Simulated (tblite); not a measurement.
Species: C2H10N2OSi2.
Bonds: C1–C2 (double), C2–Si3, Si3–N4, Si3–N5, Si3–O6, O6–Si7. Hydrogens: H8, H9 on C1; H10 on C2; H11, H12 on N4; H13, H14 on N5; H15, H16, H17 on Si7.

Computed with GFN2-xTB (tblite), gas phase: L-BFGS steps from a force-field or distance-geometry start until the largest atomic force falls under 0.01 eV/Å.

Step 13: E = -621.3714 eV
```
atom  x, y, z in Å  |  force x, y, z in eV/Å
C1     -1.7812   -0.5449   -1.6461   -0.095   0.148  -0.057
C2     -0.8570   -0.8158   -0.7385   -0.171  -0.104  -0.301
Si3    -0.1949    0.4081    0.5304   -0.188  -0.285  -0.175
N4     -0.2220    1.9872   -0.1614   -0.093   0.021   0.016
N5     -1.1989    0.3120    1.9281    0.001  -0.047   0.053
O6      1.3126   -0.1047    0.9194    0.116  -0.023  -0.129
Si7     2.4846   -0.9873    0.2251    0.010  -0.046  -0.106
H8     -2.2469    0.4264   -1.6750   -0.027   0.068  -0.019
H9     -2.1301   -1.2353   -2.4079    0.139  -0.014   0.227
H10    -0.4238   -1.8091   -0.7639    0.058   0.054   0.145
H11     0.0381    2.7590    0.4277    0.061   0.114  -0.036
H12     0.1022    2.1279   -1.1018    0.093   0.034  -0.020
H13    -2.1711    0.1660    1.7079    0.005   0.033   0.129
H14    -1.1147    0.9869    2.6721    0.069  -0.055  -0.067
H15     2.0807   -1.4346   -1.1352    0.127   0.086   0.332
H16     3.6550   -0.1031    0.0757   -0.169  -0.106   0.119
H17     2.6605   -2.1265    1.1335    0.064   0.122  -0.113
```

Step 14: E = -621.3887 eV
```
atom  x, y, z in Å  |  force x, y, z in eV/Å
C1     -1.7934   -0.5416   -1.6537   -0.154   0.151  -0.127
C2     -0.8761   -0.8060   -0.7423   -0.090  -0.099  -0.201
Si3    -0.2035    0.4060    0.5215   -0.125  -0.055  -0.011
N4     -0.2192    1.9906   -0.1652   -0.049   0.025  -0.007
N5     -1.1913    0.3146    1.9307   -0.017  -0.074   0.043
O6      1.3020   -0.1172    0.9120    0.033   0.001  -0.182
Si7     2.4818   -0.9872    0.2208    0.127  -0.034   0.025
H8     -2.2640    0.4225   -1.6989   -0.055   0.197   0.002
H9     -2.1314   -1.2387   -2.4077    0.072  -0.115   0.114
H10    -0.4468   -1.7960   -0.7558    0.125  -0.104   0.114
H11     0.0410    2.7678    0.4199    0.039   0.023  -0.046
H12     0.1164    2.1273   -1.1039    0.064   0.023   0.025
H13    -2.1652    0.1562    1.7291   -0.003   0.040   0.121
H14    -1.0999    0.9741    2.6874    0.087  -0.048  -0.099
H15     2.1300   -1.4490   -1.1402    0.023   0.073   0.227
H16     3.6467   -0.0960    0.0996   -0.130  -0.065   0.089
H17     2.6661   -2.1154    1.1368    0.054   0.062  -0.086
```

Step 15: E = -621.3996 eV
```
atom  x, y, z in Å  |  force x, y, z in eV/Å
C1     -1.8044   -0.5369   -1.6612   -0.136   0.106  -0.126
C2     -0.8910   -0.8010   -0.7484   -0.007  -0.062  -0.074
Si3    -0.2114    0.4031    0.5148   -0.051   0.104   0.068
N4     -0.2172    1.9929   -0.1676   -0.021   0.010  -0.036
N5     -1.1860    0.3152    1.9334   -0.028  -0.105   0.012
O6      1.2951   -0.1265    0.9021   -0.056   0.030  -0.201
Si7     2.4830   -0.9881    0.2182    0.146   0.002   0.132
H8     -2.2769    0.4239   -1.7154   -0.063   0.240   0.004
H9     -2.1314   -1.2433   -2.4060   -0.009  -0.164   0.001
H10    -0.4602   -1.7891   -0.7481    0.113  -0.156   0.058
H11     0.0434    2.7744    0.4132    0.024  -0.039  -0.034
H12     0.1270    2.1277   -1.1048    0.037   0.002   0.061
H13    -2.1612    0.1504    1.7461   -0.018   0.035   0.106
H14    -1.0892    0.9646    2.6971    0.112  -0.022  -0.096
H15     2.1640   -1.4568   -1.1387   -0.047   0.037   0.093
H16     3.6391   -0.0912    0.1172   -0.053  -0.006   0.068
H17     2.6702   -2.1072    1.1382    0.058  -0.012  -0.037
```

**Question.** Estimate the geometry and energy of step 16. (The exact step hangs on the optimiser's Hessian estimate; all steps are aligned on step 15, rigid shifts and turns removed.)

**Answer.** E = -621.4083 eV, largest force 0.230 eV/Å
```
atom  x, y, z in Å  |  force x, y, z in eV/Å
C1     -1.8164   -0.5314   -1.6700   -0.075   0.037  -0.082
C2     -0.9053   -0.7972   -0.7551    0.046  -0.012   0.027
Si3    -0.2193    0.4026    0.5099   -0.007   0.155   0.062
N4     -0.2151    1.9952   -0.1705   -0.012   0.007  -0.035
N5     -1.1814    0.3140    1.9367   -0.025  -0.111   0.005
O6      1.2879   -0.1353    0.8890   -0.114   0.057  -0.192
Si7     2.4870   -0.9890    0.2185    0.104   0.028   0.166
H8     -2.2901    0.4294   -1.7309   -0.034   0.186   0.000
H9     -2.1323   -1.2506   -2.4054   -0.075  -0.139  -0.063
H10    -0.4710   -1.7854   -0.7402    0.052  -0.117  -0.004
H11     0.0459    2.7800    0.4067    0.011  -0.077  -0.016
H12     0.1375    2.1283   -1.1053    0.023  -0.017   0.063
H13    -2.1579    0.1456    1.7635   -0.038   0.027   0.086
H14    -1.0778    0.9557    2.7055    0.129  -0.006  -0.094
H15     2.1947   -1.4636   -1.1366   -0.086   0.010   0.002
H16     3.6321   -0.0855    0.1344    0.035   0.058   0.054
H17     2.6745   -2.1007    1.1398    0.066  -0.087   0.022
```

The energy changes by -0.0087 eV. The first-order estimate −F·Δx gives -0.0120 eV and the mean of the old and new forces, exact on a quadratic surface, -0.0087 eV. The step makes an angle of 72° with the force vector and moves no atom by more than 0.032 Å.

What follows is the cost of the whole relaxation. Hardware: one thread, Arm Neoverse N1 (aarch64), no GPU, shared host with 64 logical CPUs at a one-minute load of 60. Cost: 1.7 s wall.
